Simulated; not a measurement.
Someone meant to run CAM-B3LYP/def2-SV(P) on C$_{3}$H$_{9}$Bi, singlet, at a GFN2-xTB geometry (such geometries of metal compounds can be far from the true shape) (core potentials on Bi).

Input for the program:
Input:
```yaml
crystal:
  periodic: [false, false, false]
  atoms:
    - {symbol: Bi, position_ang: [-0.00265924, -0.00463990, 0.32774277]}
    - {symbol: C, position_ang: [-1.05486994, -1.53919065, -0.96882360]}
    - {symbol: H, position_ang: [-0.64425811, -2.52383649, -0.78776141]}
    - {symbol: H, position_ang: [-0.90946744, -1.27908881, -2.00731595]}
    - {symbol: H, position_ang: [-2.11451925, -1.54953889, -0.74958142]}
    - {symbol: C, position_ang: [-0.80582360, 1.70974853, -0.92080720]}
    - {symbol: H, position_ang: [-0.65333574, 1.48323884, -1.96613109]}
    - {symbol: H, position_ang: [-0.28504596, 2.62610321, -0.67562231]}
    - {symbol: H, position_ang: [-1.86385686, 1.84117722, -0.73586087]}
    - {symbol: C, position_ang: [1.88353121, -0.13071016, -0.92504196]}
    - {symbol: H, position_ang: [1.61103079, -0.12000137, -1.97045578]}
    - {symbol: H, position_ang: [2.41685485, -1.04639693, -0.70569174]}
    - {symbol: H, position_ang: [2.52628836, 0.71436864, -0.71619253]}
basis:
  gaussian:
    orbitals: def2-SV_P_.json
hamiltonian:
  xc: cam_b3lyp
accuracy: tight
```
The basis file holds def2-SV(P) in the JSON format of the Basis Set Exchange.

It wrote (shortened):

```
Error: YAML parse error: error: line 22 column 1: unknown variant `tight`, expected one of low, medium, high
  --> <input>:22:1
   |
20 | hamiltonian:
21 |   xc: cam_b3lyp
22 | accuracy: tight
   | ^ unknown variant `tight`, expected one of low, medium, high
```

Problem. Why isn't this the intended calculation, and what should change?

Solution. accuracy has a value that isn't offered. The program stops before any SCF cycle: `Error: YAML parse error: error: line 22 column 1: unknown variant 'tight', expected one of low, medium, high`. Mend: low, medium or high.
```diff
   xc: cam_b3lyp
-accuracy: tight
```
The mended run converges to -334.11919 Eh.
